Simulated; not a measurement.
`C[S][Al]([F])[SiH3]` + `C=[CH][In]([Cl])[Cl]` → `C=[CH][Al]([F])[SiH3]` + `C[S][In]([Cl])[Cl]`  (redistribution)

Calculated with an electronic-structure code (gas phase, PBE0-D4/def2-TZVP geometries, no zero-point term in ΔE). CCSD(T)/CBS adds triple-zeta CCSD(T) − MP2 to the extrapolated MP2 energy (def2 sets, frozen cores). DFT in def2-TZVPP. B3LYP here is the variant with VWN-RPA as its local correlation; programs differ in this. Elements past krypton have def2 core potentials. For In outer-core shells are correlated without core-valence functions, which leaves a few kJ/mol of doubt a bond. One conformer a species, not always the lowest.

```
          level  ΔE (kJ/mol)
        ωB97M-V         11.3
         B2PLYP         10.9
            PBE         12.0
          B3LYP          9.0
 MP2/def2-TZVPP         15.3
CCSD/def2-TZVPP         13.5
 MP2/def2-QZVPP         14.3
   HF/CBS(def2)          6.0
```

(1) What does CCSD(T)/CBS give? (An estimate is asked.)

Largest T1 diagnostic among the species: 0.013.

## Answers

(1) Computed: +12.5 kJ/mol. The listed levels differ from it by -1.2, -1.6, -0.5, -3.5, 2.8, 1.0, 1.8, -6.5 kJ/mol.

In def2-TZVPP, CCSD(T) changes the Hartree–Fock value by +8.5 kJ/mol (the triples alone add +0.8 kJ/mol) and MP2 changes it by +9.5 kJ/mol.

CCSD(T)/CBS has its own doubt, a few kJ/mol and more with outer-core shells, so smaller differences from it don't rank the levels.

Wall times of runs on species here (8 to 11 atoms): PBE0-D4/def2-TZVPP single point (4 runs), 2.4 to 4.4 s each; wB97M-V/def2-TZVPP single point (4 runs), 8 to 15 s each; PBE0-D4/def2-TZVP relaxation (4 runs), 18 to 99 s each; CCSD(T)/def2-TZVPP single point (4 runs), 69 s to 3.8 min each. They ran on 4 threads of various Arm Neoverse and Intel Xeon processors. The hosts were shared with other jobs. The program was a development build.
